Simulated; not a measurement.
Ideal-gas functions of AlFH4SSi, SMILES `[F][Al]([SiH3])[SH]` at 298.15 K and 1 bar, from a frequency run at PBE0-D4/def2-TZVP.

Molar mass 110.16 g/mol, point group Cs (symmetry number 1), electronic degeneracy 1, moments of inertia 119.799, 279.414, 393.352 u Å². Harmonic wavenumbers (cm⁻¹, unscaled): 40, 94, 170, 173, 279, 339, 452, 453, 546, 622, 834, 863, 935, 936, 2209, 2220, 2224, 2701.

Use S(trans) = R[1.5 ln M + 2.5 ln T − 1.1517]; rotational temperatures θ = 24.2544 K / I; S(rot) = R[ln(√π/σ · √(T³/θAθBθC)) + 1.5]; for each mode x = 1.438777 ν̃/T, S = R[x/(eˣ − 1) − ln(1 − e⁻ˣ)] and H = RT x/(eˣ − 1); 1 cm⁻¹ = 0.0119627 kJ/mol; R = 8.31446 J/(mol·K).

Q: By hand: the entropy, in J/(mol·K).

A: Translation 167.5. Rotation: θ = 0.2025, 0.0868, 0.0617 K, giving 116.7. Vibration, mode by mode: 22.00, 14.96, 10.19, 10.05, 6.44, 5.09, 3.30, 3.29, 2.31, 1.73, 0.76, 0.68, 0.51, 0.51, 0.00, 0.00, 0.00, 0.00, in all 81.8. Electronic 0.0. Sum 366.0 J/(mol·K).

Q: By hand: H − E and G − E in kJ/mol, counted from the electronic energy.

A: Zero-point energy ½ × 16090 × 0.0119627 = 96.2; thermal vibration 12.4; translation, rotation and pV give 4 RT = 9.9. H − E = 118.5 kJ/mol, and G − E = 118.5 − 298.15 × 366.0/1000 = 9.4 kJ/mol.

Vibration gives 22 % of the entropy, 37.0 J/(mol·K) of it from the modes under 150 cm⁻¹: soft modes count most, and the harmonic formula is weakest for them. The sum counts one conformer and one mirror image; others add a mixing term.

Wall times of runs on this molecule (8 atoms): PBE0-D4/def2-TZVP relaxation, 52 s; PBE0-D4/def2-TZVP vibrational analysis, 56 s. They ran on 2 threads of AMD EPYC 9R45. The hosts were shared with other jobs. The program was a development build.
